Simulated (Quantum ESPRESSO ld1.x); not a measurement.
The numbers below are computed, except where a source is named.
Ac IV, configuration [Hg] 6p5 5f1 (not the ground configuration).

Code: ld1.x of Quantum ESPRESSO 7.5. Model: Dirac Kohn-Sham, relativistic LDA (MacDonald-Vosko exchange, VWN5 correlation), spin-unpolarised, spherical densities, point nucleus; open shells are shared between the two j in proportion to 2j + 1.

Energy parts (eV):
total: -699634
kinetic: 839965
electron-nucleus: -1790721
Hartree: 261359
exchange-correlation: -10237

Orbitals (lengths in bohr, moments of r in powers of bohr; <r^-3> diverges for s and p1/2):
| orbital | occ. | eigenvalue (eV) | <r^-3> | small-component weight |
|---|---|---|---|---|
| 1s1/2 | 2 | -106090.369 | - | 1.17e-01 |
| 2s1/2 | 2 | -19600.906 | - | 2.75e-02 |
| 2p1/2 | 2 | -18886.062 | - | 2.75e-02 |
| 2p3/2 | 4 | -15684.018 | 31010 | 2.36e-02 |
| 3s1/2 | 2 | -4905.618 | - | 9.38e-03 |
| 3p1/2 | 2 | -4580.703 | - | 9.33e-03 |
| 3p3/2 | 4 | -3848.563 | 7584 | 8.17e-03 |
| 3d3/2 | 4 | -3328.053 | 1349 | 8.08e-03 |
| 3d5/2 | 6 | -3176.096 | 1059 | 7.78e-03 |
| 4s1/2 | 2 | -1233.531 | - | 3.36e-03 |
| 4p1/2 | 2 | -1088.580 | - | 3.26e-03 |
| 4p3/2 | 4 | -900.646 | 1962 | 2.81e-03 |
| 4d3/2 | 4 | -667.666 | 324.6 | 2.61e-03 |
| 4d5/2 | 6 | -632.635 | 248.2 | 2.50e-03 |
| 4f5/2 | 6 | -325.789 | 59.77 | 2.16e-03 |
| 4f7/2 | 8 | -316.925 | 56.18 | 2.11e-03 |
| 5s1/2 | 2 | -281.014 | - | 1.04e-03 |
| 5p1/2 | 2 | -226.290 | - | 9.47e-04 |
| 5p3/2 | 4 | -183.825 | 440.8 | 7.97e-04 |
| 5d3/2 | 4 | -104.160 | 58.10 | 6.10e-04 |
| 5d5/2 | 6 | -98.004 | 43.77 | 5.77e-04 |
| 5f5/2 | 0.428571 | -20.838 | 3.611 | 2.06e-04 |
| 5f7/2 | 0.571429 | -20.338 | 3.304 | 1.97e-04 |
| 6s1/2 | 2 | -61.454 | - | 2.44e-04 |
| 6p1/2 | 1.66667 | -46.138 | - | 1.94e-04 |
| 6p3/2 | 3.33333 | -39.194 | 70.88 | 1.57e-04 |
| 6d3/2 | 0 | -21.368 | 6.283 | 8.58e-05 |
| 6d5/2 | 0 | -20.704 | 4.771 | 8.16e-05 |
| 6f5/2 | 0 | -8.491 | 0.4892 | 3.35e-05 |
| 6f7/2 | 0 | -8.421 | 0.4678 | 3.33e-05 |
| 7s1/2 | 0 | -20.419 | - | 6.15e-05 |
| 7p1/2 | 0 | -16.191 | - | 4.94e-05 |
| 7p3/2 | 0 | -14.627 | 16.66 | 4.32e-05 |

The highest occupied level is 5f7/2 at -20.338 eV. The configuration is held as typed, so some empty levels lie below it. Summed over all electrons, <r^2> = 51.98 bohr^2, which gives a Langevin (diamagnetic) susceptibility term of -41.2 x 10^-6 cm^3/mol.

Time and hardware: the run behind this took 1.9 s on one thread (processor not recorded).
